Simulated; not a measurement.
Species: neutral helium. Configuration: [He]. Method: Dirac Kohn-Sham, PBE, spin-unpolarised, spherical densities, point nucleus; computed with a radial shooting solver on a logarithmic mesh with Libxc functionals.

Normalised radial functions P(r) = r R(r) (large component), r in bohr:

```
   r/bohr * 1s1/2 (the largest magnitude, 0.924, reaches the edge; | marks zero)
  0.03184 |        *
  0.03736 |         *
  0.04384 |           *
  0.05145 |            *
  0.06038 |              *
  0.07085 |                 *
  0.08315 |                   *
  0.09758 |                      *
   0.1145 |                         *
   0.1344 |                            *
   0.1577 |                                *
   0.1851 |                                    *
   0.2172 |                                       *
   0.2548 |                                           *
   0.2991 |                                               *
   0.3482 |                                                 *
   0.4086 |                                                    *
   0.4794 |                                                     *
   0.5626 |                                                      *
   0.6603 |                                                     *
   0.7748 |                                                   *
   0.9093 |                                                *
    1.067 |                                           *
    1.252 |                                      *
    1.469 |                                *
    1.724 |                         *
    2.024 |                   *
    2.375 |             *
    2.787 |         *
     3.27 |     *
    3.838 |  *
```

1s1/2: eigenvalue -15.764 eV, 0 radial nodes, <r> = 0.946 bohr, 90 % of the charge inside 1.74 bohr.

Time and hardware: the calculation behind this took 0.02 s of wall time on one thread (processor not recorded).
